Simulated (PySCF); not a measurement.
Relativistic effects on the NMR shieldings of SMILES CC(=O)CCI, C4H7IO

Structure with atom numbers: `[CH3:1][C:2](=[O:3])[CH2:4][CH2:5][I:6]`; H(Xn) means a hydrogen on atom n.

Level of theory for the GIAO shieldings: PBE0/pcJ-1 (dyall-v2z on I), isolated molecule, finite nuclei, structure from PBE0-D3(BJ)/def2-SVP (PySCF 2.14.0).

Equivalent atoms are averaged.

Isotropic shieldings, non-relativistic:
| atoms | σ (ppm) |
| --- | --- |
| I6 | 3978 |
| O3 | -345.8 |
| C1 | 154.1 |
| C2 | -27.1 |
| C4 | 134.5 |
| C5 | 164.0 |
| H(C1) | 29.29 |
| H(C4) | 28.84 |
| H(C5) | 28.50 |

(1) Give the shieldings of the two-component calculation and the changes.

(2) How much does spin–orbit coupling lower the total energy, and what happens to the HOMO–LUMO gap?

Results:

(1) 
```
atoms  place against the nearest atom past Zn  scalar change  spin change  σ, full (ppm)
   I6                                  itself            -26        +1313           5265
   O3                            4 bonds away           -1.2         +4.5         -342.5
   C1                            4 bonds away           -0.1         +1.2          155.2
   C2                            3 bonds away           -0.1         +0.7          -26.5
   C4                            2 bonds away            0.0         -0.1          134.4
   C5                                  bonded           -4.4        +30.5          190.1
H(C1)                            5 bonds away           0.00        +0.04          29.33
H(C4)                            3 bonds away          -0.02        -0.05          28.77
H(C5)                            2 bonds away          -0.09        -0.19          28.22
```

Scalar change: spin-free X2C less non-relativistic. Spin change: spin–orbit X2C less spin-free X2C; at a heavy nucleus it also holds the spin-dependent field terms, which shield all compounds of the element alike (a few ppm at F already). Among H and C the largest spin change is at C5 (bonded): shielded by 30.5 ppm, so its chemical shift falls against a spin-free estimate.

(2) With screened-nuclear spin–orbit coupling the energy falls by 33.6 eV, nearly all of it in the cores of the heavy atoms; the gap goes from 6.44 to 6.21 eV.

Run times: 3 timed runs behind this (PBE0/pcJ-1 I:dyall-v2z NMR shielding; inputs of 13 atoms) needed 86 s to 4.3 min of wall time each, on one thread of Intel Xeon Platinum 8488C. The hosts were shared with other jobs.
